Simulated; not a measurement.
Start from `CC(Cl)BN` and change one atom or group to get `CC(Cl)C=N`.

PBE0-D4/def2-TZVP geometries, multiplicity 1. Each molecule was computed in one conformer, which needn't be the lowest.

```json
{"property": "size of the dipole moment (PBE/def2-TZVPP) / D", "`CC(Cl)BN`": "2.95"}
{"property": "HOMO energy (ωB97M-V/def2-TZVPP) / eV", "`CC(Cl)BN`": "-10.10"}
{"property": "HOMO energy (PBE0/def2-TZVPP) / eV", "`CC(Cl)BN`": "-7.81"}
{"property": "LUMO energy (ωB97M-V/def2-TZVPP) / eV", "`CC(Cl)BN`": "1.88"}
{"property": "HOMO–LUMO gap (B3LYP/def2-TZVPP) / eV", "`CC(Cl)BN`": "7.32"}
{"property": "HOMO–LUMO gap (ωB97M-V/def2-TZVPP) / eV", "`CC(Cl)BN`": "11.97"}
```

Q: What does the change do to each property? (Estimate.)

A: Computed: 
```json
{"property": "size of the dipole moment (PBE/def2-TZVPP) / D", "`CC(Cl)C=N`": "1.55", "shift": "-1.40"}
{"property": "HOMO energy (ωB97M-V/def2-TZVPP) / eV", "`CC(Cl)C=N`": "-10.37", "shift": "-0.27"}
{"property": "HOMO energy (PBE0/def2-TZVPP) / eV", "`CC(Cl)C=N`": "-7.98", "shift": "-0.17"}
{"property": "LUMO energy (ωB97M-V/def2-TZVPP) / eV", "`CC(Cl)C=N`": "1.55", "shift": "-0.33"}
{"property": "HOMO–LUMO gap (B3LYP/def2-TZVPP) / eV", "`CC(Cl)C=N`": "6.78", "shift": "-0.54"}
{"property": "HOMO–LUMO gap (ωB97M-V/def2-TZVPP) / eV", "`CC(Cl)C=N`": "11.92", "shift": "-0.05"}
```

With PBE0 the HOMO falls by 0.17 eV and the LUMO falls by 0.68 eV, so the gap narrows by about 0.51 eV. PBE moves the HOMO by 0.00 eV and ωB97M-V by -0.27 eV. Dipoles are sizes alone; their direction can turn.

B3LYP here is the variant with VWN-RPA as its local correlation; programs differ in this.

Positive LUMOs are unbound, so they and the gaps depend on the basis.

Wall-clock times of runs on species here (11 to 12 atoms): PBE0-D4/def2-TZVPP single point (2 runs), 2.6 to 2.9 s each; B97M-V/def2-TZVPP single point, 10 s; wB97M-V/def2-TZVPP single point (2 runs), 10 to 12 s each; PBE0-D4/def2-TZVP relaxation (2 runs), 22 to 28 s each; PBE0-D4/def2-TZVP vibrational analysis, 2.8 min. They ran on 4 threads of Arm Neoverse V1 (where recorded). Some hosts were shared, and the program was a development build.
